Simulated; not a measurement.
All-electron atom: Cl II in [Ne] 3s2 3p4.

Method: non-relativistic Kohn-Sham, LDA (Slater exchange, Perdew-Wang correlation), spin-polarised, spherical densities, point nucleus; open shells are filled with parallel spins first; computed with a radial shooting solver on a logarithmic mesh with Libxc functionals.

Energy parts (hartree):
part                       energy
total                  -458.17851
kinetic                 457.31053
electron-nucleus      -1084.57524
Hartree                 195.38033
exchange-correlation    -26.29413

Orbitals (lengths in bohr, moments of r in powers of bohr):
orbital,occ.,eigenvalue (hartree),<1/r>,<r^4>
1s up,1,-100.8508,16.51,0.0003278
1s down,1,-100.8360,16.51,0.0003277
2s up,1,-9.66064,3.274,0.1028
2s down,1,-9.64457,3.275,0.1022
2p up,3,-7.51571,3.196,0.09239
2p down,3,-7.49580,3.196,0.09168
3s up,1,-1.20284,0.9298,10.84
3s down,1,-1.12807,0.9234,11.43
3p up,3,-0.74620,0.8050,20.19
3p down,1,-0.67745,0.7908,22.71
3d up,0,-0.16626,0.4544,276.6
3d down,0,-0.13145,0.3918,563.6
4s up,0,-0.20932,0.3030,744.9
4s down,0,-0.19757,0.2908,863.6

The highest occupied level is 3p down at -18.434 eV. Spin moment in Bohr magnetons: 2. The spin density at the nucleus is -0.0694 e/bohr^3 (1s -0.2217, 2s -0.0161, 3s 0.1685), a Fermi contact field of -3.64 T. The density falls to 0.001 e/bohr^3 at r = 3.57 bohr. Summed over all electrons, <r^2> = 20.61 bohr^2, which gives a Langevin (diamagnetic) susceptibility term of -16.3 x 10^-6 cm^3/mol.

Time and hardware: the run behind this took 0.11 s (wall time) on one thread (processor not recorded).
